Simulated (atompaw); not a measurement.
Pseudopotential generation for Br (Z = 35): PAW (atompaw), PBEsol, scalar-relativistic.

atompaw 4.2.0.5 was run on this input:

```
Br 35
GGA-PBESOL scalarrelativistic loggrid 1500 logderivrange -7 5 301
4 4 3 0 0 0
4 0 1
0 0 0
c
c
c
v
c
c
v
v
2
1.65 1.45 1.60 0.85
y
0.95
n
y
0.35
n
y
-2.9
n
custom rrkj gramschmidtortho besselshape
3 0.5 troulliermartins
1.65
1.65
1.25
1.65
0.60
0.60
PWSCFOUT
UPFDX 0.0125d0 UPFXMIN -7.d0 UPFZMESH 35.d0
END
```

Command:

```bash
atompaw < Br.input > Br.log
```

Output (summary file):

```
Completed calculations for Br (AE)

 Exchange-correlation type: GGA, Perdew-Burke-Ernzerhof modified (PBEsol)

 Radial integration grid is logarithmic
 r0 =   2.4221331E-04 h =   8.4774659E-03   n =      1500 rmax =   8.0000000E+01

 Scalar relativistic calculation

 AEatom converged in  35 iterations
   nz     =  35.00
   delta  =       4.826018870865E-16

 All Electron Orbital energies:
  n  l      occupancy      energy
  1  0      2.0000000E+00 -9.7823799E+02
  2  0      2.0000000E+00 -1.2740169E+02
  3  0      2.0000000E+00 -1.7581923E+01
  4  0      1.0000000E+00 -1.5380729E+00
  2  1      6.0000000E+00 -1.1240989E+02
  3  1      6.0000000E+00 -1.2849716E+01
  4  1      6.0000000E+00 -6.2130569E-01
  3  2      1.0000000E+01 -5.0167391E+00

 Total energy
   Total                    :    -5208.46895270067762

 ---
 Completed calculations for Br (SC)

 Exchange-correlation type: GGA, Perdew-Burke-Ernzerhof modified (PBEsol)

 Radial integration grid is logarithmic
 r0 =   2.4221331E-04 h =   8.4774659E-03   n =      1500 rmax =   8.0000000E+01

 Scalar relativistic calculation

 SCatom converged in   3 iterations
   nz     =  35.00
   delta  =       1.925464476853E-17

 Valence Electron Orbital energies:
  n  l      occupancy      energy
   4  0      1.0000000E+00 -1.5380729E+00
   4  1      6.0000000E+00 -6.2130569E-01
   3  2      1.0000000E+01 -5.0167391E+00

 Total energy
   Total                    :    -5208.46895269582728
   Valence                  :     -446.42922483714165

 PAW parameters:
       lmax =            2
         rc =    1.6614354507295137
        irc =         1043
   rc_shape =    1.4506639161843333
    rc_vloc =    1.6060328437860341
    rc_core =   0.85029077975112066
   Vloc: Norm-conserving Troullier-Martins with l= 3;e=   5.0000E-01
   Projector type: RRKJ pseudization + Gram-Schmidt ortho.
   Bessel compensation charge shape zeroed at   1.4507E+00

 Number of basis functions     6
 No.   n  nodes  l      Energy         Cp coeff         Occ
  1    4    3    0   -0.1538073E+01  0.1000000E+01  0.1000000E+01
  2  999    4    0    0.9500000E+00  0.8690121E-02  0.0000000E+00
  3    4    2    1   -0.6213057E+00  0.1000000E+01  0.6000000E+01
  4  999    3    1    0.3500000E+00 -0.1127976E+00  0.0000000E+00
  5    3    0    2   -0.5016739E+01  0.1000000E+01  0.1000000E+02
  6  999    1    2   -0.2900000E+01 -0.1724590E-02  0.0000000E+00

 Eigenvalues of overlap operator (in the basis of projectors):
    1        3.53722284E-02
    2        2.65492212E-01
    3        8.26262153E-01
    4        8.40316712E-01
    5        2.38987759E+00
    6        3.92391205E+00

 Orbital leakage outside PAW augmentation regions
   orb  is_core?  %out_of_sphere
   1 0    T           0.00
   2 0    T           0.00
   3 0    T           0.02
   4 0    F          44.68
   2 1    T           0.00
   3 1    T           0.06
   4 1    F          65.00
   3 2    F           0.52

 Summary of PAW energies
   Total valence energy     :   -446.42925149971438
   Smooth energy            :    242.13278392615669
   One center               :   -688.56203542587104
   Smooth kinetic           :    295.62253627312992
   Vloc energy              :    -32.26845156141273
   Smooth exch-corr         :    -44.78764365728214
   One-center xc            :   -135.77688879667906
```

The run took about 7.3 s on one core of a shared server CPU.
